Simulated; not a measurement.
Tl+, 80 electrons, occupied as [Hg].

All-electron calculation, Dirac Kohn-Sham, PBE, spin-unpolarised, spherical densities, finite nucleus; Fermi nuclear charge, rms radius 5.4648 fm. Program: a radial shooting solver on a logarithmic mesh with Libxc functionals.

Energy parts (hartree):
| part | energy |
|---|---|
| total | -20283.3645 |
| kinetic | 23482.8354 |
| electron-nucleus | -51214.7043 |
| Hartree | 7830.1842 |
| exchange-correlation | -381.6798 |

Orbitals (lengths in bohr, moments of r in powers of bohr; r(max) is where P^2 peaks; r(90%) holds 90 % of the orbital's charge):
| orbital | occ. | eigenvalue (hartree) | r(90%) | <1/r> | <r^4> | r(max) | small-component weight |
|---|---|---|---|---|---|---|---|
| 1s1/2 | 2 | -3139.870 | 0.0299 | 99.36 | 3.762e-07 | 0.01003 | 9.51e-02 |
| 2s1/2 | 2 | -558.8356 | 0.107 | 24.52 | 0.00005419 | 0.05837 | 2.19e-02 |
| 2p1/2 | 2 | -536.6389 | 0.0934 | 24.49 | 0.00003201 | 0.04279 | 2.20e-02 |
| 2p3/2 | 4 | -460.7362 | 0.105 | 19.69 | 0.00005093 | 0.05039 | 1.94e-02 |
| 3s1/2 | 2 | -133.5789 | 0.261 | 8.998 | 0.001961 | 0.1642 | 7.35e-03 |
| 3p1/2 | 2 | -123.5230 | 0.252 | 8.912 | 0.001701 | 0.1530 | 7.30e-03 |
| 3p3/2 | 4 | -106.6489 | 0.275 | 7.658 | 0.002394 | 0.1684 | 6.55e-03 |
| 3d3/2 | 4 | -89.98354 | 0.248 | 7.558 | 0.001576 | 0.1309 | 6.44e-03 |
| 3d5/2 | 6 | -86.37955 | 0.254 | 7.276 | 0.001745 | 0.1351 | 6.24e-03 |
| 4s1/2 | 2 | -30.01819 | 0.562 | 3.817 | 0.04332 | 0.3695 | 2.52e-03 |
| 4p1/2 | 2 | -25.67678 | 0.571 | 3.708 | 0.04586 | 0.3672 | 2.42e-03 |
| 4p3/2 | 4 | -21.57455 | 0.620 | 3.274 | 0.06371 | 0.3985 | 2.13e-03 |
| 4d3/2 | 4 | -14.47232 | 0.646 | 3.075 | 0.07444 | 0.3903 | 1.93e-03 |
| 4d5/2 | 6 | -13.70686 | 0.662 | 2.976 | 0.08214 | 0.3998 | 1.86e-03 |
| 5s1/2 | 2 | -5.06522 | 1.25 | 1.570 | 1.081 | 0.8091 | 6.61e-04 |
| 4f5/2 | 6 | -4.53993 | 0.740 | 2.625 | 0.1337 | 0.3558 | 1.49e-03 |
| 4f7/2 | 8 | -4.37093 | 0.751 | 2.587 | 0.1415 | 0.3603 | 1.46e-03 |
| 5p1/2 | 2 | -3.60785 | 1.36 | 1.446 | 1.498 | 0.8504 | 5.74e-04 |
| 5p3/2 | 4 | -2.86550 | 1.50 | 1.285 | 2.219 | 0.9285 | 4.83e-04 |
| 5d3/2 | 4 | -0.88561 | 2.07 | 0.9758 | 8.176 | 1.096 | 2.89e-04 |
| 5d5/2 | 6 | -0.80448 | 2.16 | 0.9359 | 9.736 | 1.131 | 2.68e-04 |
| 6s1/2 | 2 | -0.59908 | 3.51 | 0.5349 | 64.97 | 2.049 | 9.08e-05 |

The highest occupied level is 6s1/2 at -16.302 eV. The electron density at the nucleus is 2.525e+06 e/bohr^3. The density falls to 0.001 e/bohr^3 at r = 3.96 bohr. Summed over all electrons, <r^2> = 52.12 bohr^2, which gives a Langevin (diamagnetic) susceptibility term of -41.3 x 10^-6 cm^3/mol.

The calculation behind this needed 0.22 s (wall time) on one thread (processor not recorded).
